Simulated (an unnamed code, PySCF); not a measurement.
C2H7O2Sb (SMILES C[O][SbH][O]C), singlet, at a GFN2-xTB geometry (all electrons, no relativity). Base run: CASSCF(6,6)/STO-3G (PySCF).

PySCF was given this input:
```python
from pyscf import gto, scf, mcscf
import numpy

mol = gto.M(
    atom='''
Sb   -0.445290   -0.055205    0.577963
H    -1.601631   -0.815309   -0.414187
O    -0.230976    1.152735   -0.996217
C     0.754010    2.147944   -1.002485
H     1.752092    1.739170   -0.820165
H     0.737097    2.597332   -1.997048
H     0.552351    2.928346   -0.262795
O     1.019328   -1.290491    0.067179
C     1.144012   -1.676114   -1.275218
H     1.148511   -0.813984   -1.945872
H     2.094744   -2.203720   -1.364079
H     0.331670   -2.345302   -1.573464
''',
    basis='sto-3g',
    charge=0,
    spin=0,
    verbose=4,
)

mf = scf.RHF(mol)
mf.kernel()
mc = mcscf.CASSCF(mf, 6, 6)
mc.fix_spin_(ss=0.0)
mc.kernel()
occ = numpy.linalg.eigvalsh(mc.fcisolver.make_rdm1(mc.ci, mc.ncas, mc.nelecas))[::-1]
ss = mc.fcisolver.spin_square(mc.ci, mc.ncas, mc.nelecas)[0]
print('natural occupations', occ.round(4), ' <S^2>', round(ss, 4))
```

Programs used: unnamed code, PySCF; a row that names a program was run with it.

Each row names what was changed in the base input (with any setting that the change needs).

```tsv
change	ΔE vs base (kcal/mol)	natural occupations	<S^2> of the state
base	0.000	1.97 1.96 1.95 0.05 0.04 0.03	0.00
active space = 2 electrons, 3 orbitals	29.34	1.95 0.05 0.00	0.00
state_average = 2 states	14.82	-	-
active space = 10 electrons, 8 orbitals	___	___	0.00
active space = 8 electrons, 6 orbitals	___	___	0.00
start = MP2 natural orbitals	0.000	1.97 1.96 1.95 0.05 0.04 0.03	0.00
orbitals = fixed (CASCI)	31.40	1.99 1.99 1.98 0.02 0.02 0.00	0.00
conv_tol = 1e-5	0.000	1.97 1.96 1.95 0.05 0.04 0.03	0.00
code = unnamed; correction = SC-NEVPT2, all electrons	-99.4	-	-
correction = SC-NEVPT2	-98.3	1.97 1.96 1.95 0.05 0.04 0.03	0.00
solver = newton	___	1.97 1.96 1.95 0.05 0.04 0.03	0.00
```

### Question
Some entries are withheld; supply them.

### Answer

- active space = 10 electrons, 8 orbitals, ΔE vs base (kcal/mol): -0.95
- active space = 10 electrons, 8 orbitals, natural occupations: 1.99 1.99 1.97 1.96 1.95 0.06 0.05 0.03
- active space = 8 electrons, 6 orbitals, ΔE vs base (kcal/mol): 11.90
- active space = 8 electrons, 6 orbitals, natural occupations: 1.99 1.99 1.96 1.95 0.06 0.05
- solver = newton, ΔE vs base (kcal/mol): 6.50

Active orbitals are taken around the Fermi level unless the row says otherwise; CASSCF can end in different local minima, and two programs can end on different orbitals. State-averaged rows give the lowest state.
